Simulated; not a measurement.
Rf V, configuration [Xe] 4f14 5d10 5f14 6s1 6p6 7s1 (not the ground configuration).

All-electron calculation, Dirac Kohn-Sham, BP86, spin-unpolarised, spherical densities, finite nucleus; Fermi nuclear charge, rms radius 5.95 fm (estimated from 0.836 A^(1/3) + 0.57 fm). Program: a radial shooting solver on a logarithmic mesh with Libxc functionals.

Energy parts (eV):
part                       energy
total                 -1053370.85
kinetic                1397323.05
electron-nucleus      -2814611.96
Hartree                 380452.08
exchange-correlation    -16534.02

Orbitals (lengths in bohr, moments of r in powers of bohr; r(90%) holds 90 % of the orbital's charge):
| orbital | occ. | eigenvalue (eV) | r(90%) | <r> |
|---|---|---|---|---|
| 1s1/2 | 2 | -157182.5 | 0.0212 | 0.01125 |
| 2s1/2 | 2 | -30874.09 | 0.0741 | 0.04625 |
| 2p1/2 | 2 | -29966.53 | 0.0632 | 0.03662 |
| 2p3/2 | 4 | -22772.63 | 0.0792 | 0.04863 |
| 3s1/2 | 2 | -8120.877 | 0.180 | 0.1214 |
| 3p1/2 | 2 | -7689.660 | 0.172 | 0.1130 |
| 3p3/2 | 4 | -5980.135 | 0.202 | 0.1344 |
| 3d3/2 | 4 | -5302.926 | 0.179 | 0.1150 |
| 3d5/2 | 6 | -4985.386 | 0.187 | 0.1211 |
| 4s1/2 | 2 | -2245.819 | 0.374 | 0.2612 |
| 4p1/2 | 2 | -2041.051 | 0.374 | 0.2575 |
| 4p3/2 | 4 | -1568.945 | 0.429 | 0.2977 |
| 4d3/2 | 4 | -1247.288 | 0.429 | 0.2903 |
| 4d5/2 | 6 | -1165.604 | 0.444 | 0.3016 |
| 4f5/2 | 6 | -741.9278 | 0.433 | 0.2826 |
| 4f7/2 | 8 | -718.7202 | 0.440 | 0.2879 |
| 5s1/2 | 2 | -566.5049 | 0.741 | 0.5260 |
| 5p1/2 | 2 | -479.4293 | 0.766 | 0.5390 |
| 5p3/2 | 4 | -352.9282 | 0.883 | 0.6222 |
| 5d3/2 | 4 | -225.7058 | 0.975 | 0.6727 |
| 5d5/2 | 6 | -207.2163 | 1.01 | 0.7001 |
| 6s1/2 | 1 | -121.5893 | 1.60 | 1.131 |
| 6p1/2 | 2 | -93.8680 | 1.76 | 1.232 |
| 6p3/2 | 4 | -71.8071 | 2.09 | 1.464 |
| 5f5/2 | 6 | -64.3557 | 1.41 | 0.9064 |
| 5f7/2 | 8 | -61.2756 | 1.45 | 0.9310 |
| 7s1/2 | 1 | -38.4279 | 3.53 | 2.519 |

The highest occupied level is 7s1/2 at -38.428 eV. The electron density at the nucleus is 1.719e+07 e/bohr^3. Summed over all electrons, <r^2> = 47.31 bohr^2, which gives a Langevin (diamagnetic) susceptibility term of -37.5 x 10^-6 cm^3/mol. The density falls to 0.001 e/bohr^3 at r = 3.64 bohr.

The calculation behind this took 0.28 s (wall time) on one thread (processor not recorded).
